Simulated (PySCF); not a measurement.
B(H)3(SH2) (BH₅S), SMILES B.S (of its parts, which are bonded in the computed structure), neutral, multiplicity 1.

Geometry: PBE0-D3(BJ)/def2-TZVP.

Level of theory: PySCF with B3LYP/def2-TZVPD.

Question: Estimate the frontier levels, gap, dipole moment and polarisability. (An estimate is asked for; the answer gives what the named calculation found.)

Answer: 
The highest occupied level is -8.19 eV and the lowest empty level is -0.91 eV. The orbital gap comes out as 7.28 eV, the dipole moment is 3.76 D and the quadrupole, principal values (traceless, Buckingham form, about the centre of nuclear charge) comes out as -5.06, 1.89, 3.16 D·Å. The mean static polarisability comes out as 43.2 bohr³ (6.40 Å³). The polarisability, principal values is 38.3, 39.3, 52.0 bohr³.
